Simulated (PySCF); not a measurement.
I2In, doublet, geometry from GFN2-xTB (such geometries of metal compounds can be far from the true shape) (the spin is typed, not shown lowest) (core potentials on I, In); M062X/def2-SVP, IEF-PCM(toluene) in PySCF.

The PySCF input:
```python
from pyscf import gto, scf, dft, solvent

mol = gto.M(
    atom='''
In    0.685455    0.514782    0.493283
I    -0.590366    1.611038   -1.777561
I    -0.043357   -2.086969    1.321507
''',
    basis='def2-svp',
    ecp={'I': 'def2-svp', 'In': 'def2-svp'},
    charge=0,
    spin=1,
    verbose=4,
)

mf = dft.UKS(mol)
mf.xc = 'm062x'
mf = mf.PCM()
mf.with_solvent.method = 'IEF-PCM'
mf.with_solvent.eps = 2.3741
mf.with_solvent.lebedev_order = 41
mf.kernel()
```

Problem. Write the output that PySCF gives for this input, abridged.

Solution. 
```
PySCF version 2.14.0

[INPUT] verbose = 4
[INPUT] num. atoms = 3
[INPUT] num. electrons = 71
[INPUT] charge = 0
[INPUT] spin (= nelec alpha-beta = 2S) = 1
[INPUT] symmetry False subgroup None
[INPUT] Mole.unit = angstrom
[INPUT] Symbol           X                Y                Z      unit          X                Y                Z       unit  Magmom
[INPUT]  1 In     0.685455000000   0.514782000000   0.493283000000 AA    1.295322220714   0.972796993856   0.932169771904 Bohr   0.0
[INPUT]  2 I     -0.590366000000   1.611038000000  -1.777561000000 AA   -1.115630053255   3.044420596267  -3.359103459708 Bohr   0.0
[INPUT]  3 I     -0.043357000000  -2.086969000000   1.321507000000 AA   -0.081932855583  -3.943799840457   2.497286301696 Bohr   0.0

nuclear repulsion = 264.727934387022
number of shells = 30
number of NR pGTOs = 183
number of NR cGTOs = 78
basis = def2-svp
ecp = {'I': 'def2-svp', 'In': 'def2-svp'}

******** <class 'pyscf.solvent._attach_solvent.PCMUKS'> ********
method = PCMUKS
initial guess = minao
damping factor = 0
level_shift factor = 0
DIIS = <class 'pyscf.scf.diis.CDIIS'>
diis_start_cycle = 1
diis_space = 8
diis_damp = 0
SCF conv_tol = 1e-09
SCF conv_tol_grad = None
SCF max_cycles = 50
direct_scf = True
direct_scf_tol = 1e-13
number electrons alpha = 36  beta = 35
XC library pyscf.dft.libxc version 7.1.2
    S. Lehtola, C. Steigemann, M. J. T. Oliveira, and M. A. L. Marques,  SoftwareX 7, 1–5 (2018)
XC functionals = m062x
    Y. Zhao and D. G. Truhlar,  Theor. Chem. Acc. 120, 215 (2008)
    Y. Zhao and D. G. Truhlar,  Theor. Chem. Acc. 120, 215 (2008)
radial grids:
    Treutler-Ahlrichs [JCP 102, 346 (1995); DOI:10.1063/1.469408] (M4) radial grids

becke partition: Becke, JCP 88, 2547 (1988); DOI:10.1063/1.454033
pruning grids: <function nwchem_prune>
grids dens level: 3
symmetrized grids: False
atomic radii adjust function: <function treutler_atomic_radii_adjust>
small_rho_cutoff = 0
******** <class 'pyscf.solvent.pcm.PCM'> (In testing) ********

WARN: PCM is an experimental feature. It is still in testing.
Features and APIs may be changed in the future.

lebedev_order = 41 (590 grids per sphere)
eps = 2.3741
frozen = False
Set gradient conv threshold to 3.16228e-05
tot grids = 65792
PCM E_diel = -1.05005370890798
Solvent Energy = -1.05005370890798
init E= -701.650406492342

PCM E_diel = -0.0344860448387665
Solvent Energy = -0.0344860448387665
cycle= 1 E= -782.818584827882  delta_E= -81.2  |g|= 2.68  |ddm|= 11.6

PCM E_diel = -0.123059214302188
Solvent Energy = -0.123059214302188
cycle= 2 E= -783.586273350061  delta_E= -0.768  |g|= 1.84  |ddm|= 6.76
PCM E_diel = -0.0344461267923664
Solvent Energy = -0.0344461267923664
cycle= 3 E= -785.277054934122  delta_E= -1.69  |g|= 0.418  |ddm|=  3.1
PCM E_diel = -0.00575613648241483
Solvent Energy = -0.00575613648241483
cycle= 4 E= -785.408185503437  delta_E= -0.131  |g|= 0.121  |ddm|= 0.99
PCM E_diel = -0.00756615003282338
Solvent Energy = -0.00756615003282338
cycle= 5 E= -785.418437116675  delta_E= -0.0103  |g|= 0.0256  |ddm|= 0.218
PCM E_diel = -0.00716714106689562
Solvent Energy = -0.00716714106689562
cycle= 6 E= -785.419476575569  delta_E= -0.00104  |g|= 0.00996  |ddm|= 0.0784
PCM E_diel = -0.00722844238964889
Solvent Energy = -0.00722844238964889
cycle= 7 E= -785.419727907882  delta_E= -0.000251  |g|= 0.00353  |ddm|= 0.052
PCM E_diel = -0.00708264684089232
Solvent Energy = -0.00708264684089232
cycle= 8 E= -785.4197558182  delta_E= -2.79e-05  |g|= 0.000672  |ddm|= 0.018
PCM E_diel = -0.00706279671577028
Solvent Energy = -0.00706279671577028
cycle= 9 E= -785.419757158326  delta_E= -1.34e-06  |g|= 0.000236  |ddm|= 0.00387
PCM E_diel = -0.00706463778576334
Solvent Energy = -0.00706463778576334
cycle= 10 E= -785.419757315736  delta_E= -1.57e-07  |g|= 0.0001  |ddm|= 0.00112
PCM E_diel = -0.00706358507982745
Solvent Energy = -0.00706358507982745
cycle= 11 E= -785.41975735157  delta_E= -3.58e-08  |g|= 4.53e-05  |ddm|= 0.000569
PCM E_diel = -0.0070632411571502
Solvent Energy = -0.0070632411571502
cycle= 12 E= -785.419757358782  delta_E= -7.21e-09  |g|= 1.57e-05  |ddm|= 0.000284
PCM E_diel = -0.00706349548884781
Solvent Energy = -0.00706349548884781
cycle= 13 E= -785.419757359564  delta_E= -7.82e-10  |g|= 5.97e-06  |ddm|= 9.66e-05
PCM E_diel = -0.00706350965738844
Solvent Energy = -0.00706350965738844
Extra cycle  E= -785.419757359654  delta_E= -8.94e-11  |g|= 3.35e-06  |ddm|= 2.51e-05
converged SCF energy = -785.419757359654  <S^2> = 0.75982528  2S+1 = 2.0098013
```
